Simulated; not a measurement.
Reaction (formal exchange of groups at the Si–C bond): `CSC(F)[SiH3]` + `[OH][SbH2]` → `[OH][SbH][SiH3]` + `CSCF`

Program: an electronic-structure code. Geometries: PBE0-D4/def2-TZVP. ΔE: electronic, gas phase. CBS: MP2 limit from def2 TZ/QZ plus the TZ coupled-cluster correction, frozen cores. DFT in def2-TZVPP. B3LYP here is the variant with VWN-RPA as its local correlation; programs differ in this. Elements past krypton have def2 core potentials. For Sb outer-core shells are correlated without core-valence functions, which leaves a few kJ/mol of doubt a bond. Each species was taken in one conformer, which may not be the lowest.

```json
{"level": "r2SCAN-D4", "ΔE (kJ/mol)": "-47.8"}
{"level": "ωB97X-V", "ΔE (kJ/mol)": "-44.8"}
{"level": "B2PLYP", "ΔE (kJ/mol)": "-47.8"}
{"level": "PBE", "ΔE (kJ/mol)": "-53.0"}
{"level": "r2SCAN", "ΔE (kJ/mol)": "-48.4"}
{"level": "B3LYP", "ΔE (kJ/mol)": "-49.7"}
{"level": "HF/def2-QZVPP", "ΔE (kJ/mol)": "-49.6"}
{"level": "HF/CBS(def2)", "ΔE (kJ/mol)": "-49.6"}
```

(1) What does CCSD(T)/CBS give? (An estimate is asked.)

Largest T1 diagnostic among the species: 0.014.

Results:

(1) The calculation gave: -49.0 kJ/mol. The listed levels differ from it by 1.2, 4.2, 1.2, -4.0, 0.6, -0.7, -0.6, -0.6 kJ/mol.

In def2-TZVPP, CCSD(T) changes the Hartree–Fock value by +5.0 kJ/mol (the triples alone add +0.8 kJ/mol) and MP2 changes it by +3.2 kJ/mol.

CCSD(T)/CBS has its own doubt, a few kJ/mol and more with outer-core shells, so smaller differences from it don't rank the levels.

Wall-clock times of runs on species here (5 to 12 atoms): PBE0-D4/def2-TZVPP single point (4 runs), 1.1 to 3.8 s each on 2 to 4 threads; wB97X-V/def2-TZVPP single point (4 runs), 3.5 to 11 s each on 2 to 4 threads; PBE0-D4/def2-TZVP relaxation (4 runs), 8.5 to 41 s each on 2 to 4 threads; PBE0-D4/def2-TZVP vibrational analysis (3 runs), 27 s to 2.3 min each on 2 threads. The processor was Arm Neoverse V1. The hosts were shared, and the program was a development build.
